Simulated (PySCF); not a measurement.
Ranking problems on computed properties.

Each SMILES stands for a single optimised conformer of the isolated species, non-relativistic unless stated; the electronic structure was computed with PySCF and density fitting.

The conformers computed, where there is a choice (atom-mapped SMILES and torsion angles):
- `[CH3:1][c:2]1[cH:3][o:4][c:5]([Si:6]([CH3:7])([CH3:8])[CH3:9])[p:10]1`: O4–C5–Si6–C7 135°
- `[CH2:1]=[C:2]=[C:3]([CH2:4][C:5]#[C:6][CH3:7])[C:8](=[O:9])[OH:10]`: C2–C3–C4–C5 88°, C2–C3–C8–O9 173°, H–O10–C8–C3 180°
- `[CH:1]#[C:2][c:3]1[n:4][cH:5][n:6]([SiH:7]([CH3:8])[CH3:9])[n:10]1`: C5–N6–Si7–C8 119°
- `[CH2:1]=[C:2]1[CH:3]=[CH:4]/[C:5]1=[CH:6]/[O:7][C:8]([CH3:9])=[O:10]`: C5–C6–O7–C8 180°, C6–O7–C8–C9 180°
- `[CH3:1]/[CH:2]=[CH:3]/[CH:4]=[CH:5]/[C:6]#[C:7][C:8](=[O:9])[OH:10]`: C2–C3–C4–C5 180°, H–O10–C8–C7 180°
- `[F:1][C@@H:2]([SiH3:3])[Si@H:4]([Cl:5])[CH2:6][C:7]([F:8])([F:9])[F:10]`: F1–C2–Si4–Cl5 -66°, C2–Si4–C6–C7 -162°, Si4–C6–C7–F8 -59°
- `[CH3:1][SiH:2]([CH3:3])[n:4]1[n:5][cH:6][cH:7][c:8]1[C:9]#[N:10]`: C1–Si2–N4–N5 123°
- `[O:1]=[S:2](=[O:3])([Cl:4])[C@@H:5]([F:6])[CH2:7][C:8]([F:9])([F:10])[F:11]`: O1–S2–C5–F6 -75°, S2–C5–C7–C8 178°, C5–C7–C8–F9 -53°
- `[CH3:1][O:2][CH2:3][C:4]([F:5])([F:6])[S:7](=[O:8])(=[O:9])[Cl:10]`: C1–O2–C3–C4 180°, O2–C3–C4–F5 -63°, C3–C4–S7–O8 -65°
- `[CH3:1][CH2:2][PH2+:3][c:4]1[cH:5][cH:6][cH:7][s:8]1`: C1–C2–P3–C4 -176°, C2–P3–C4–C5 -139°

The conformers of `COC[Si@@H](N)C[SiH2][SiH3]` and `CC[C@@H]1CC[P@@](C)(=S)C1` aren't listed.

(1) Rank by dipole moment, lowest first (PBE0/pcSseg-1 at GFN2-xTB geometries).
A. `C(=C)=C(C(O)=O)CC#CC`
B. `n1c(nn([SiH](C)C)c1)C#C`
C. `C[Si](C)(C)c1pc(C)co1`
D. `C=C1C=C/C1=C/OC(C)=O`
E. `C/C=C/C=C/C#CC(=O)O`

(2) Give the two extremes of that set in atomic units.

(3) Rank by smallest rotational constant, highest first (GFN2-xTB).
A. `Cc1pc([Si](C)(C)C)oc1`
B. `C/C=C/C=C/C#CC(=O)O`
C. `F[C@@H]([SiH3])[Si@H](Cl)CC(F)(F)F`
D. `c1ccpcc1`

(4) Rank by HOMO–LUMO gap, highest first (PBE0/pcSseg-1 at GFN2-xTB geometries).
A. `C=C=C(CC#CC)C(=O)O`
B. `C[SiH](C)N1N=CC=C1C#N`
C. `COC[Si@@H](N)C[SiH2][SiH3]`
D. `C/C=C/C=C/C#CC(=O)O`
E. `C#Cc1ncn([SiH](C)C)n1`
F. `[C@H]([Si@H](Cl)CC(F)(F)F)(F)[SiH3]`
G. `c1ccpcc1`

(5) Rank by HOMO energy, highest first (PBE0/pcSseg-1 at GFN2-xTB geometries).
A. `[PH2+](c1cccs1)CC`
B. `COCC(F)(F)S(=O)(=O)Cl`
C. `c1cc(C#N)n(n1)[SiH](C)C`
D. `S=[P@]1(C[C@H](CC)CC1)C`
E. `O=S(=O)(Cl)[C@@H](F)CC(F)(F)F`

(6) By how much do the two ends of that ranking differ?

Results:

(1) C (1.03 D), D (1.75 D), A (2.30 D), B (3.64 D), E (4.66 D).

(2) `Cc1coc([Si](C)(C)C)p1`: 0.41 au; `C/C=C/C=C/C#CC(=O)O`: 1.83 au.

(3) D (2.100 GHz), A (0.519 GHz), C (0.400 GHz), B (0.322 GHz).

(4) F (8.59 eV), C (7.34 eV), E (6.57 eV), B (6.43 eV), A (5.99 eV), G (5.70 eV), D (4.52 eV).

(5) D (-6.22 eV), C (-7.70 eV), B (-8.41 eV), E (-9.72 eV), A (-11.49 eV).

(6) By 5.27 eV, between `CC[C@@H]1CC[P@@](C)(=S)C1` and `CC[PH2+]c1cccs1`.

Time and hardware: 13 timed runs behind this (PBE0/pcSseg-1 NMR shielding; inputs of 11 to 24 atoms) needed 11 s to 3.9 min of wall time each (median 1.7 min), on one thread of various Arm Neoverse and Intel Xeon processors (where recorded). Some hosts were shared with other jobs, which can slow a run.
